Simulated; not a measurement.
Reactions of `C=CCBr`.

Isolated molecules relaxed with PBE0-D4/def2-TZVP; ΔE leaves out vibrations. CBS: MP2 limit from def2 TZ/QZ plus the TZ coupled-cluster correction, frozen cores. This one scheme is used for every species. Functionals use def2-TZVPP. For Br outer-core shells are correlated without core-valence functions, which leaves a few kJ/mol of doubt a bond. Scalar relativity is left out up to krypton. Each species was taken in one conformer, which may not be the lowest.

```json
{"reaction": "`C=CCBr` + `BN` → `BNCC=C` + HBr", "CCSD(T)/CBS(def2) (eV)": "?"}
{"reaction": "`C=CCBr` + `C[O][AlH2]` → `C=CC[O][AlH2]` + `CBr`", "CCSD(T)/CBS(def2) (eV)": "?"}
{"reaction": "`C=CCBr` + HBr → `BrCBr` + `C=C`", "CCSD(T)/CBS(def2) (eV)": "0.46"}
{"reaction": "`C=CCBr` + `N[SiH3]` → `C=CCN[SiH3]` + HBr", "CCSD(T)/CBS(def2) (eV)": "0.24"}
{"reaction": "`C=CCBr` + HCl → `ClCBr` + `C=C`", "CCSD(T)/CBS(def2) (eV)": "0.54"}
{"reaction": "`C=CCBr` + `O[Si](O)(O)O` → `C=CO[Si](O)(O)O` + `CBr`", "CCSD(T)/CBS(def2) (eV)": "0.48"}
```

Problem. Fill in the missing values. (Best estimate.)

Solution. Computed: `C=CCBr` + `BN` → `BNCC=C` + HBr: +0.14 eV; `C=CCBr` + `C[O][AlH2]` → `C=CC[O][AlH2]` + `CBr`: -0.04 eV.

Largest T1 diagnostic: 0.013, for `C=CC[O][AlH2]`.

Wall-clock times of runs on species here: PBE0-D4/def2-TZVP vibrational analysis (13 runs), 1.5 s to 4.2 min each. They ran on 2 to 4 threads of various AMD EPYC, Arm Neoverse and Intel Xeon processors (where recorded). Some shared hosts; development build.
